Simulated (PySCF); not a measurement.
All of these have the formula C8H12. Computed, not measured: PySCF 2.14.0, density-fitted response routines, TDDFT wB97X-D/def2-SVPD, vertical, gas phase, core orbitals frozen in the response. Geometries: PBE0-D3(BJ)/def2-SVP; one conformer of each isolated species. Triplets are in the Tamm–Dancoff approximation.

A. `CC#CCC1CCC1`
B. `C=CC(=C)C1CCC1`
C. `CCC1=CCC=CC1`

Lowest singlet levels (six at most, fewer where fewer were computed) with oscillator strengths:

1. 6.53 eV (f 0.000); 6.78 eV (f 0.005); 6.79 eV (f 0.002); 7.03 eV (f 0.011); 7.05 eV (f 0.016); 8.09 eV (f 0.020); T1 5.45 eV
2. 6.04 eV (f 0.006); 6.62 eV (f 0.013); 6.89 eV (f 0.046); 7.12 eV (f 0.010); 7.46 eV (f 0.065); 7.54 eV (f 0.203); T1 4.31 eV
3. 5.80 eV (f 0.537); 6.87 eV (f 0.003); 6.93 eV (f 0.001); 7.13 eV (f 0.012); 7.35 eV (f 0.038); 7.48 eV (f 0.009); T1 3.32 eV

**Question.** Match each spectrum to its molecule.

**Answer.** 1 = A, 2 = C, 3 = B.
- A: S1 at 6.53 eV, HOMO→LUMO+5 (19%), HOMO-1→LUMO+6 (17%), HOMO-1→LUMO+2 (10%); Löwdin shares by element: HOMO (one of a set within 0.03 eV) carbon 83% or more (atoms not listed hold the other 17%); LUMO carbon 53% or more (atoms not listed hold the other 47%); HOMO -8.93 and LUMO 2.32 eV.
- B: S1 at 5.80 eV, HOMO→LUMO (97%); Löwdin shares by element: HOMO carbon 84% or more (atoms not listed hold the other 16%); LUMO carbon 80% or more (atoms not listed hold the other 20%); HOMO -8.44 and LUMO 0.94 eV.
- C: S1 at 6.04 eV, HOMO→LUMO (83%), HOMO→LUMO+1 (14%); Löwdin shares by element: HOMO carbon 60% or more (atoms not listed hold the other 40%); LUMO carbon 56% or more (atoms not listed hold the other 44%); HOMO -8.28 and LUMO 2.15 eV.

Run times: 3 timed runs behind this (TDDFT wB97X-D/def2-SVPD; inputs of 20 atoms) took 2.2 to 7.6 min of wall time each, on one thread (processor not recorded).
